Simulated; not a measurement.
Computed with an electronic-structure code on PBE0-D4/def2-TZVP structures; ΔE is electronic, products minus reactants. CBS: MP2 limit from def2 TZ/QZ plus the TZ coupled-cluster correction, frozen cores. This one scheme is used for every species. DFT in def2-TZVPP. For Ga outer-core shells are correlated without core-valence functions, which leaves a few kJ/mol of doubt a bond. Scalar relativity is left out up to krypton. Each species was taken in one conformer, which may not be the lowest. Close contacts that the SMILES don't draw, and that count in the energies: Ga···S 2.70 Å in `N[SiH](S)[GaH2]`.

`N[SiH](S)[GaH2]` + CH₄ → `C[SiH](N)[GaH2]` + H₂S  (formal exchange of groups at the Si–S bond)

`N[SiH](S)[GaH2]`:

```xyz
10

N    -1.830    0.603    0.230
Si   -0.145    0.796    0.077
S     0.816   -0.236   -1.710
Ga    1.532   -0.650    0.855
H    -2.227   -0.221    0.648
H    -2.489    1.098   -0.348
H     0.129    2.212   -0.277
H     0.089   -1.357   -1.570
H     2.980   -0.091    1.024
H     1.144   -2.154    1.071
```

CH₄:

Z-matrix (Å, degrees):
```
C
H 1 1.090
H 1 1.090 2 109.5
H 1 1.090 2 109.5 3 -120.0
H 1 1.090 2 109.5 3 120.0
```

`C[SiH](N)[GaH2]`:

```xyz
12

C    -1.039    0.606    1.262
Si   -0.264    0.152   -0.383
N    -0.641   -1.502   -0.728
Ga    2.139    0.381   -0.438
H    -0.839    1.653    1.504
H    -2.124    0.475    1.225
H    -0.650   -0.017    2.070
H    -0.820    1.127   -1.385
H    -0.092   -1.999   -1.411
H    -1.605   -1.799   -0.768
H     2.893    1.552    0.303
H     3.043   -0.628   -1.250
```

H₂S:

Z-matrix (Å, degrees):
```
S
H 1 1.341
H 1 1.341 2 92.3
```

```tsv
level	ΔE (kJ/mol)
PBE-D4	93.9
revPBE	86.6
CAM-B3LYP	72.9
MP2/def2-QZVPP	87.4
```

**Question.** What does CCSD(T)/CBS give? (An estimate is asked.)

**Answer.** The program gave: +83.0 kJ/mol. The listed levels differ from it by 10.9, 3.6, -10.1, 4.4 kJ/mol.

Largest T1 diagnostic among the species: 0.013.

From PBE to PBE0 (25 % exact exchange), in def2-TZVPP and without D4, ΔE moves by −5.4 kJ/mol. Leaving LDA and LC-ωPBE aside and taking each functional with its dispersion term where it has one, the values, not all of them listed here, spread over 18.7 kJ/mol, from CAM-B3LYP-D4 to PBE-D4. LDA lies +9.6 kJ/mol from PBE without D4.

CCSD(T)/CBS has its own doubt, a few kJ/mol and more with outer-core shells, so smaller differences from it don't rank the levels.

Wall times of runs on species here (3 to 12 atoms): PBE-D4/def2-TZVPP single point (4 runs), 0.2 to 4.7 s each on 2 to 4 threads; CAM-B3LYP-D4/def2-TZVPP single point (4 runs), 0.25 to 8.5 s each on 2 to 4 threads; LC-wPBE/def2-TZVPP single point (2 runs), 3.4 to 5.5 s each on 2 to 4 threads; CCSD(T)/def2-QZVPP single point (2 runs), 4.8 to 8 s each on 2 threads; MP2/def2-QZVPP single point (2 runs), 21 to 30 s each on 2 to 4 threads, plus one NVIDIA H100 GPU for one of the runs; PBE0-D4/def2-TZVP vibrational analysis (4 runs), 1.7 s to 2.8 min each on 2 to 4 threads, plus one NVIDIA H100 GPU for one of the runs. They ran on AMD EPYC 7R13 or Arm Neoverse V1 (where recorded). Some hosts and some GPUs were shared with other jobs. The program was a development build.
